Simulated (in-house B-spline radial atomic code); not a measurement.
**RPA and G0W0 on BLYP: Ra5+**

Configuration [Xe] 4f14 5d10 6s2 6p3, highest spin, mean-field start BLYP. Computed with an all-electron radial atomic-structure program (B-spline basis): all electrons, scalar-relativistic (spin-free one-electron X2C), finite nucleus, each spin shell either full or empty, empty states to l = 9 with an (l + 1/2)⁻⁴ tail; G0W0 by contour deformation at full frequency.

Without the two-electron picture change, the correlation of inner shells comes somewhat too large for so heavy an element.

Spin-orbit coupling, left out, splits p levels strongly here.

Command:
```bash
python run_gw.py task.json out
```
Settings (radii: box in bohr, nucleus in fm):
```
Z                        88
electrons                83
configuration            [Xe] 4f14 5d10 6s2 6p3
hamiltonian              x2c
method                   b88,lyp
lmax                     9
rms_radius               5.7211
spin_polarised           True
box_radius               10.43
intervals                66
```

Time taken, with all properties: 16 s on 1 thread of Arm Neoverse N1, on a shared host.

Energies (hartree):

```json
{"term": "mean-field total", "value": "-24977.54562"}
{"term": "Hartree-Fock functional on these orbitals", "value": "-24969.34675"}
{"term": "direct second order", "value": "-8.566"}
{"term": "second-order exchange", "value": "2.1166"}
{"term": "SOSEX correction", "value": "2.0042"}
```

(1) What is the RPA correlation energy, and what remains with SOSEX?

Quasi-particle levels (eV):

```tsv
level	occupied	mean field	Σx - vxc	Σc	QP weight	G0W0
6p up	yes	-62.33	-5.89	?	?	?
6s down	yes	-80.54	-3.32	-2.86	0.955	-86.72
5d down	yes	-118.65	-11.80	0.96	0.913	-129.49
6p down	no	-59.92	7.60	-2.81	0.947	-55.13
```

G0W0 = mean field + (Σx - vxc) + Σc, with Σc (partial-wave tail included) taken at the quasi-particle energy. Only the outer levels were computed. Levels of low weight are left out.

(2) Where does G0W0 put 6p up?

## Answers

(1) RPA gives -7.5904 hartree (-2.49 eV per electron); RPA + SOSEX gives -5.5862, and the second-order doubles -6.4494 hartree (no singles). RPA lacks exchange-type terms and so overcorrelates at short range.

(2) At -68.96 eV, with Σc = -0.74 eV and a quasi-particle weight of 0.947. The tabulated removal energy is 64 ± 2 eV (NIST, tabulated theory); the calculation leaves out spin-orbit coupling, Breit and QED terms, and what these don't explain is the method's own error.
